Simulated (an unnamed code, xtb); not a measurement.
One start relaxed at several levels (xtb for GFN2-xTB, else the unnamed code in def2-TZVPD; the unnamed code runs restricted): [BCl4]−, start shape: square planar.

```xyz
5

B      0.0000     0.0000     0.0000
Cl    -0.1005     1.4015    -1.2865
Cl    -1.8091     0.3282     0.4990
Cl     0.1005    -1.4015     1.2865
Cl     1.8091    -0.3282    -0.4990
```
Charge -1, spin multiplicity 1.

The start has about D4h symmetry, which a relaxation tends to keep; saddle points are then followed down their imaginary modes, and whether a run stops on one can hang on numerical noise. Bonds are judged by distance (1.2 times the sum of covalent radii, 1.32 for bridging hydrogen, 1.5 where pieces are held stiffly; atoms across a flat four-ring of two O, N, S or halogen bridges, and doubly bridged s-block atoms, are not joined).

```json
[
 {"level": "GFN2-xTB", "first stationary point": "saddle of order 2, 154i, 96i cm⁻¹", "lowering from it (kcal/mol)": "70.9", "final structure": "same bonds, tetrahedral", "point group": "Td", "B–Cl bonds (Å)": "1.849", "lowest mode (cm⁻¹)": "163", "rough cost (core-s, shared machine)": "-"},
 {"level": "PBE0-D3(BJ)", "first stationary point": "___", "lowering from it (kcal/mol)": "___", "final structure": "same bonds, tetrahedral", "point group": "Td", "B–Cl bonds (Å)": "___", "lowest mode (cm⁻¹)": "___", "rough cost (core-s, shared machine)": "300"}
]
```

### Question
Estimate the withheld PBE0-D3(BJ) entries.

### Answer

- PBE0-D3(BJ), first stationary point: saddle of order 2, 157i, 76i cm⁻¹
- PBE0-D3(BJ), lowering from it (kcal/mol): 82.6
- PBE0-D3(BJ), B–Cl bonds (Å): 1.861
- PBE0-D3(BJ), lowest mode (cm⁻¹): 179
